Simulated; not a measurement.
`c1c[se]c(-c2ccc(-c3ccc(-c4ccc(-c5ccc[se]5)[se]4)[se]3)[se]2)c1`, 37 atoms. Hardware: 2 threads of AMD EPYC 7R13 on a shared host and a share (18 GiB) of an NVIDIA H100 80GB HBM3.

Correlated methods freeze 65 core orbitals; core or outer-core shells of Se are correlated, in sets that lack core-valence functions. Single mean-field runs in def2-SVP, def2-TZVP are fitted with def2-universal-jkfit.

Question: How many basis functions does each of these runs have, and roughly what does it cost? PBE-D4/def2-SVP, charge 0 singlet, relaxation, 8 steps; MP2/def2-SVP, charge 0 singlet, energy, from earlier orbitals; PBE-D4/def2-TZVP, charge 0 triplet at the geometry of the charge 0 singlet, energy, from earlier orbitals; PBE-D4/def2-SVP, charge 0 singlet, energy, from earlier orbitals; BLYP-D4/def2-TZVP, charge 0 singlet, energy and forces, from earlier orbitals; PBE-D4/def2-TZVP, charge 0 singlet, energy and forces, from earlier orbitals; HF/STO-3G, charge 0 singlet, energy; HF/def2-TZVP, charge 0 singlet, energy, from earlier orbitals; PBE0-D4/def2-TZVP, charge 0 triplet at the geometry of the charge 0 singlet, energy; PBE-D4/def2-TZVP, charge -1 doublet at the geometry of the charge 0 singlet, energy, from earlier orbitals; BLYP-D4/def2-TZVP, charge -1 doublet at the geometry of the charge 0 singlet, energy, from earlier orbitals; r2SCAN0-D4/def2-TZVP, charge 0 singlet, energy, from earlier orbitals.

Answer: Other jobs shared the machine, so times can vary by a factor of up to 3. A dash marks memory too small to be measured apart from the calling script's.

```
                                                                                                        run  functions  fitting or Cholesky vectors  wall time  peak host memory (GiB)
                                                                        HF/STO-3G, charge 0 singlet, energy        202                         2532      2.2 s                       –
                                           PBE-D4/def2-SVP, charge 0 singlet, energy, from earlier orbitals        500                         3046      3.7 s                       –
                                              HF/def2-TZVP, charge 0 singlet, energy, from earlier orbitals        932                         3046      5.5 s                       –
                              BLYP-D4/def2-TZVP, charge 0 singlet, energy and forces, from earlier orbitals        932                         3046        7 s                       –
BLYP-D4/def2-TZVP, charge -1 doublet at the geometry of the charge 0 singlet, energy, from earlier orbitals        932                         3046      7.5 s                       –
                               PBE-D4/def2-TZVP, charge 0 singlet, energy and forces, from earlier orbitals        932                         3046        8 s                       –
 PBE-D4/def2-TZVP, charge -1 doublet at the geometry of the charge 0 singlet, energy, from earlier orbitals        932                         3046      8.1 s                       –
                                      r2SCAN0-D4/def2-TZVP, charge 0 singlet, energy, from earlier orbitals        932                         3046      8.5 s                       –
  PBE-D4/def2-TZVP, charge 0 triplet at the geometry of the charge 0 singlet, energy, from earlier orbitals        932                         3046      9.5 s                       –
                                              MP2/def2-SVP, charge 0 singlet, energy, from earlier orbitals        500                         5074       14 s                       –
                        PBE0-D4/def2-TZVP, charge 0 triplet at the geometry of the charge 0 singlet, energy        932                         3046       16 s                     1.7
                                                     PBE-D4/def2-SVP, charge 0 singlet, relaxation, 8 steps        500                         3046       26 s                       –
```
